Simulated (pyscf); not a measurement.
**Routes from `[SnH2]` [singlet] + `[GeH4]`**

Candidate steps break at most two bonds and form at most two. Each was searched with GFN2-xTB (tblite) first. Structures and frequencies: ωB97X-D3(BJ)/def2-SVP in PySCF. Correlated levels are frozen-core, on RHF or UHF. ΔMP2 is the change of the MP2 total energy from the triple- to the quadruple-zeta basis. Energies: CCSD(T)/def2-TZVPP + ΔMP2(QZVPP), kcal/mol, from the separated reactants, singlet surface; ΔG‡ with ideal gas, 1 atm, RRHO with modes under 100 cm⁻¹ raised to 100, one conformer, R ln 2 for chiral ones without a mode under 150 cm⁻¹.

```
products                                      type   ΔE‡     ΔE  ΔG‡ 298 K  ΔG‡ 900 K  ν‡ (cm⁻¹)
---------------------  ---------------------------  ----  -----  ---------  ---------  ---------
H₃Ge–SnH₃                                insertion   9.0  -30.3       18.5       36.4       551i
SnH₄ + GeH₂ [singlet]  concerted two-bond exchange  34.5  +22.2       42.0       58.5      1061i
```

Row 1: On the reactant side the descent ends in a bound adduct, 8.2 kcal/mol under the separated species and 14.6 kcal/mol under the saddle at ωB97X-D3(BJ)/def2-TZVP. Row 2: On the reactant side the descent ends in a bound adduct, 8.3 kcal/mol under the separated species and 44.0 kcal/mol under the saddle at ωB97X-D3(BJ)/def2-TZVP. On the product side the descent ends in an adduct with a Ge–Sn, Ge–H contact, 15.5 kcal/mol under the separated species and 30.2 kcal/mol under the saddle at ωB97X-D3(BJ)/def2-TZVP. 

Plain bond fissions and candidates not yet searched are not listed, and one of them may be faster. Each barrier is that of the saddle found; lower ones may exist. The CCSD(T) − MP2 part came from the unnamed code, without density fitting, on the same reference. The frozen core leaves the outer d or s,p core shells of the metals and heavy elements correlated in the MP2 and CC values, and def2-TZVPP describes them poorly, which can shift differences by a few kcal/mol. Elements up to Kr have no core potential and no relativistic terms here. Elements past Kr carry the def2 core potentials, without spin-orbit coupling.
